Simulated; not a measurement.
Neutral roentgenium, configuration [Rn] 5f14 6d10 7s1 (a chosen configuration; the ground configuration is not known). Method: Dirac Kohn-Sham, PBEsol, spin-unpolarised, spherical densities, finite nucleus; Fermi nuclear charge, rms radius 6.05 fm (estimated from 0.836 A^(1/3) + 0.57 fm); computed with a radial shooting solver on a logarithmic mesh with Libxc functionals.

X-ray form factor f0, the Fourier transform of the density (f0(0) = 111):

sin(theta)/lambda (1/angstrom)  f0 (electrons)
0.05                                   109.596
0.1                                    105.861
0.15                                   100.809
0.2                                     95.334
0.25                                    89.959
0.3                                     84.904
0.4                                     75.929
0.5                                     68.333
0.6                                     61.884
0.8                                     51.688
1                                       44.221
1.25                                    37.478
1.5                                     32.431
2                                       24.639

Timing: the run behind this took 0.29 s of wall time on one thread of Arm Neoverse N1. The host was shared with other jobs, which can slow a run.
